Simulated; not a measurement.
Consider the isomerisation: `C1[SiH2][O][AlH][Te]1` → `[TeH]C1[O][AlH][SiH2]1`.

Isolated molecules relaxed with PBE0-D4/def2-TZVP; ΔE leaves out vibrations. CCSD(T)/CBS is the MP2 limit (def2-TZVPP, def2-QZVPP) plus CCSD(T) − MP2 in def2-TZVPP, frozen cores. Functionals use def2-TZVPP. def2 core potentials past Kr. For Te outer-core shells are correlated without core-valence functions, which leaves a few kJ/mol of doubt a bond.

CCSD(T)/CBS gives +405.6 kJ/mol.

Problem. Another level gave +361.9 kJ/mol. Which?
A. SCS-MP2/def2-TZVPP
B. B2PLYP/def2-TZVPP
C. PBE/def2-TZVPP
D. CCSD/def2-TZVPP

Solution. C. PBE 361.9, CCSD/def2-TZVPP 405.3, B2PLYP 401.3, SCS-MP2/def2-TZVPP 413.4 kJ/mol.

Largest T1 diagnostic among the species: 0.015.

From PBE to PBE0 (25 % exact exchange), in def2-TZVPP and without D4, ΔE moves by +23.2 kJ/mol. In def2-TZVPP, CCSD(T) changes the Hartree–Fock value by −36.3 kJ/mol (the triples alone add −6.0 kJ/mol) and MP2 changes it by −17.5 kJ/mol.

CCSD(T)/CBS has its own doubt, a few kJ/mol and more with outer-core shells, so smaller differences from it don't rank the levels.

Wall times of runs on species here (10 atoms): PBE0-D4/def2-TZVPP single point (2 runs), 4.9 to 5.5 s each; CCSD(T)/def2-TZVPP single point (2 runs), 5 to 5.4 min each. They ran on 4 threads of Arm Neoverse V1. The hosts were shared with other jobs. The program was a development build.
